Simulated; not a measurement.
CH6AlNSi can be A, `[SiH3][N]1[CH2][AlH]1`, or B, `[AlH2][CH]1N[SiH2]1`.

Gas-phase electronic energies from the program, PBE0-D4/def2-TZVP geometries. CCSD(T)/CBS is the MP2 limit (def2-TZVPP, def2-QZVPP) plus CCSD(T) − MP2 in def2-TZVPP, frozen cores. Functionals use def2-TZVPP. B3LYP here is the variant with VWN-RPA as its local correlation; programs differ in this.

Which is lower in electronic energy at CCSD(T)/CBS, and by how much? (An estimate is asked.)

The program gave: A, by 17.6 kcal/mol.

Give E(B) − E(A) in kcal/mol with LDA (SPW92), B3LYP-D4, ωB97M-V, PBE-D4, MP2/def2-TZVPP, CCSD(T)/def2-TZVPP, r2SCAN-D4. (Best estimate.)

The program gave: LDA (SPW92) 15.7, B3LYP-D4 18.3, ωB97M-V 17.2, PBE-D4 15.1, MP2/def2-TZVPP 18.7, CCSD(T)/def2-TZVPP 18.0, r2SCAN-D4 16.9. None reverses the order clearly.

Does the order hold for the free energy at 298.15 K (harmonic terms from PBE0-D4)? (Estimate.)

Computed: Yes: G(B) − G(A) = +16.6 kcal/mol.

Largest T1 diagnostic: 0.014.

At CCSD(T), def2-SVP lies +1.7 kcal/mol from the extrapolated value and def2-TZVPP +0.4 kcal/mol. From PBE to PBE0 (25 % exact exchange), in def2-TZVPP and without D4, E(B) − E(A) moves by +0.8 kcal/mol.

Wall times of runs on species here (10 atoms): CCSD(T)/def2-SVP single point (2 runs), 3.1 to 3.9 s each; PBE0-D4/def2-TZVP vibrational analysis (2 runs), 2.9 to 3.4 min each. They ran on 2 threads of Arm Neoverse V1 or Arm Neoverse V2. The hosts were shared, so the times are rough. The program was a development build.
